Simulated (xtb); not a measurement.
BiCl3, charge +2, triplet, at a GFN2-xTB geometry of the parent state (such geometries of metal compounds can be far from the true shape) (a state made from the parent by changing its charge; the spin is typed, not shown lowest); GFN1-xTB (xtb).

The xtb input:
```
$ xtb mol.xyz --gfn 1 --chrg 2 --uhf 2 --json

# file mol.xyz
4

Bi    -0.00429499    -0.00067859     0.52337335
Cl    -1.83836082    -0.99665658    -0.86820175
Cl     0.06559027     2.09816710    -0.84856458
Cl     1.79374020    -1.09819741    -0.83852708
```

Predict the main parts of the log of this xtb run.


```
   ID    Z sym.   atoms
    1   83 Bi     1
    2   17 Cl     2-4

           -------------------------------------------------
          |                Calculation Setup                |
           -------------------------------------------------

           -------------------------------------------------
          |                 G F N 1 - x T B                 |
           -------------------------------------------------

          ...................................................
          :                      SETUP                      :
          :.................................................:
          :  # basis functions                  34          :
          :  # atomic orbitals                  31          :
          :  # shells                           11          :
          :  # electrons                        24          :
          :  # halogen bonds                     0          :
          :  max. iterations                   250          :
          :  Hamiltonian                  GFN1-xTB          :
          :  restarted?                      false          :
          :  GBSA solvation                  false          :
          :  PC potential                    false          :
          :  electronic temp.          300.0000000     K    :
          :  accuracy                    1.0000000          :
          :  -> integral cutoff          0.2500000E+02      :
          :  -> integral neglect         0.1000000E-07      :
          :  -> SCF convergence          0.1000000E-05 Eh   :
          :  -> wf. convergence          0.2000000E-04 e    :
          :  Broyden damping             0.4000000          :
          :  net charge                          2          :
          :  unpaired electrons                  2          :
          ...................................................

 iter      E             dE          RMSdq      gap      omega  full diag
   1    -13.0099798 -0.130100E+02  0.136E+01    3.09       0.0  T
   2    -13.3360533 -0.326073E+00  0.136E+01    7.59       1.0  T
   3    -13.6721310 -0.336078E+00  0.749E+00    6.29       1.0  T
   4    -13.0880238  0.584107E+00  0.157E+01    3.19       1.0  T
   5    -13.7420400 -0.654016E+00  0.366E+00    5.91       1.0  T
   6    -13.7962427 -0.542027E-01  0.136E-01    5.25       1.0  T
   7    -13.7961880  0.547057E-04  0.183E-01    5.27       1.0  T
   8    -13.7952229  0.965120E-03  0.539E-01    5.36       1.0  T
[...]
         :: total energy             -13.795288587409 Eh    ::
[...]
        15                         -0.6338746             -17.2486
        16                         -0.6333687             -17.2348
        17                         -0.4535164             -12.3408
        18                         -0.4535164             -12.3408
        19                         -0.4527852             -12.3209
        20                         -0.4520329             -12.3004
        21                         -0.4520329             -12.3004
        22                         -0.4515871             -12.2883
        23                         -0.4514392             -12.2843
        24                         -0.4514392             -12.2843
       ...                                ...                  ...
        31                         -0.3648839              -9.9290
      -------------------------------------------------------------
                  HL-Gap            0.1936321 Eh            5.2690 eV
             Fermi-level           -0.7803447 Eh          -21.2343 eV

  Mulliken/CM5 charges         n(s)   n(p)   n(d)
     1Bi    1.02897  1.08156   2.019  1.952  0.000
     2Cl    0.32368  0.30615   1.983  4.705 -0.011
     3Cl    0.32368  0.30615   1.983  4.705 -0.011
     4Cl    0.32368  0.30615   1.983  4.705 -0.011

Wiberg/Mayer (AO) data.
largest (>0.10) Wiberg bond orders for each atom

 ---------------------------------------------------------------------------
     #   Z sym  total        # sym  WBO       # sym  WBO       # sym  WBO
 ---------------------------------------------------------------------------
     1  83 Bi   2.579 --     3 Cl   0.860     2 Cl   0.860     4 Cl   0.860
     2  17 Cl   1.229 --     1 Bi   0.860     4 Cl   0.184     3 Cl   0.184
     3  17 Cl   1.229 --     1 Bi   0.860     2 Cl   0.184     4 Cl   0.184
     4  17 Cl   1.229 --     1 Bi   0.860     2 Cl   0.184     3 Cl   0.184
 ---------------------------------------------------------------------------

Topologies differ in total number of bonds
Writing topology from bond orders to xtbtopo.mol

 dipole moment from electron density (au)
     X       Y       Z
   0.0004   0.0001  -0.0481  total (Debye):    0.122

           -------------------------------------------------
          | TOTAL ENERGY              -13.795288587409 Eh   |
          | GRADIENT NORM               0.016220381807 Eh/α |
          | HOMO-LUMO GAP               5.268998139653 eV   |
           -------------------------------------------------

normal termination of xtb
```
